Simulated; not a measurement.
The iron ion Fe3+, configuration [Ar] 3d4 4d1 (not the ground configuration). Method: scalar-relativistic Kohn-Sham, RPBE, spin-unpolarised, spherical densities, point nucleus; computed with a radial shooting solver on a logarithmic mesh with Libxc functionals.

Normalised radial functions P(r) = r R(r), r in bohr:

```
   r/bohr * 4s, o 4p (the largest magnitude, 0.771, reaches the edge; | marks zero, & curves that meet)
 0.003802                             o*
 0.005764                             o *
 0.008668                             o  *
  0.01303                             o   *
  0.01976                             |o   *
  0.02971                             | o  *
  0.04468                             |  o*
   0.0672                             |*   o
   0.1019                         *   |      o
   0.1532                     *       |       o
   0.2304                      *      |   o
   0.3492                         o   |  *
   0.5251                 o           |            *
   0.7897                    o        |        *
    1.188                 *           |      o
      1.8  *                          |                      o
    2.707        *                    |                      o
    4.071                       *     |         o
    6.171                            *|o
     9.28                             &
```

4s (empty): eigenvalue -35.745 eV, 3 radial nodes at r = 0.0758, 0.317, 0.961 bohr, <r> = 2.17 bohr, 90 % of the charge inside 3.16 bohr. 4p (empty): eigenvalue -28.086 eV, 2 radial nodes at r = 0.288, 1.02 bohr, <r> = 2.47 bohr, 90 % of the charge inside 3.61 bohr.

Time and hardware: the calculation behind this took 0.11 s (wall time) on one thread (processor not recorded).
